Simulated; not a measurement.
Input:

Input:
```yaml
crystal:
  periodic: [false, false, false]
  atoms:
    - {symbol: B, position_ang: [-0.00000000, -0.00000000, -0.20551333]}
    - {symbol: H, position_ang: [0.00000000, 0.00000000, 1.02756663]}
basis:
  gaussian:
    orbitals: aug-cc-pVTZ
magnetization: {spin_polarized: false}
correlation: {method: ccsd_t, electrons: outside_noble_gas}
```

### Question
Which total energy does the run end on?

### Answer
-25.23148 Eh (CCSD(T)/aug-cc-pVTZ). The basis has 69 functions.
